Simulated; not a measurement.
Relaxation of [RuCp2]+ (C₁₀H₁₀Ru⁺) (charge 1, quartet) with UKS r2SCAN-D4/def2-SVP.

Positions (Å) and forces (eV/Å) at steps 14, 16 of 16:

```xyz
21
step=14 energy=-13095.3798 eV
Ru   -0.633   -0.152   -0.007    0.010    0.060    0.048
C     0.658   -0.999    1.721    0.054    0.084    0.006
C    -0.711   -0.966    2.154   -0.075   -0.062    0.010
C    -1.130    0.387    2.175   -0.038   -0.001   -0.015
C    -0.023    1.200    1.745   -0.049    0.053    0.002
C     1.110    0.347    1.571    0.099   -0.070   -0.061
H     1.266   -1.899    1.619    0.010   -0.017    0.003
H    -1.326   -1.838    2.393    0.023    0.044   -0.001
H    -2.125    0.751    2.435   -0.019    0.003    0.008
H    -0.030    2.290    1.673    0.009   -0.044    0.018
H     2.113    0.660    1.278   -0.015   -0.004    0.006
C     0.859    0.942   -1.714    0.048    0.030    0.025
C    -0.570    1.049   -1.899   -0.033   -0.032    0.008
C    -1.088   -0.275   -2.110   -0.050    0.003   -0.024
C    -0.008   -1.194   -1.876    0.023   -0.036   -0.060
C     1.200   -0.418   -1.705    0.023   -0.005    0.035
H     1.539    1.782   -1.545   -0.061   -0.074   -0.023
H    -1.129    1.980   -2.011    0.006    0.003    0.006
H    -2.111   -0.533   -2.396    0.046    0.008    0.012
H    -0.056   -2.282   -1.973   -0.001    0.056    0.000
H     2.195   -0.831   -1.527   -0.008   -0.001   -0.003
21
step=16 energy=-13095.3814 eV
Ru   -0.635   -0.149   -0.007   -0.006    0.010   -0.001
C     0.664   -0.994    1.724    0.011    0.011    0.011
C    -0.708   -0.965    2.155    0.008    0.000   -0.004
C    -1.132    0.387    2.172    0.007   -0.006   -0.004
C    -0.026    1.201    1.739   -0.013    0.001    0.000
C     1.112    0.351    1.566   -0.004   -0.016    0.000
H     1.275   -1.893    1.626   -0.002   -0.003    0.000
H    -1.318   -1.837    2.400   -0.002   -0.004   -0.001
H    -2.128    0.748    2.433   -0.002    0.000   -0.002
H    -0.034    2.290    1.671    0.001    0.004   -0.002
H     2.114    0.666    1.274    0.002    0.003   -0.001
C     0.858    0.936   -1.704   -0.006    0.001    0.000
C    -0.570    1.048   -1.895    0.002    0.003    0.001
C    -1.089   -0.273   -2.116    0.011   -0.003    0.000
C    -0.011   -1.195   -1.887    0.001    0.015    0.000
C     1.198   -0.424   -1.701    0.000   -0.012   -0.001
H     1.537    1.772   -1.530    0.001    0.004    0.000
H    -1.125    1.981   -2.003    0.003    0.003   -0.001
H    -2.111   -0.529   -2.406   -0.005   -0.002    0.003
H    -0.062   -2.280   -1.989   -0.004   -0.007    0.002
H     2.190   -0.841   -1.523   -0.001   -0.002   -0.002
```

In the def2 sets Ru takes a core potential; there is no spin–orbit coupling. The relaxation made no stability test and no search for a lower SCF solution. At r2SCAN-D4/def2-SVP a doublet of charge 1 lies 1.76 eV below the quartet, each at its own geometry.

The r2SCAN-D4/def2-SVP relaxation behind this (21 atoms in its input) took 2.5 min of wall time on 4 threads of Intel Xeon at 2.6 GHz. Launch command: `dft run in.yaml --threads 4 --pin off --events-out ev --progress --plain --max-ram 6963MiB`. The host was shared, and the program was a development build.
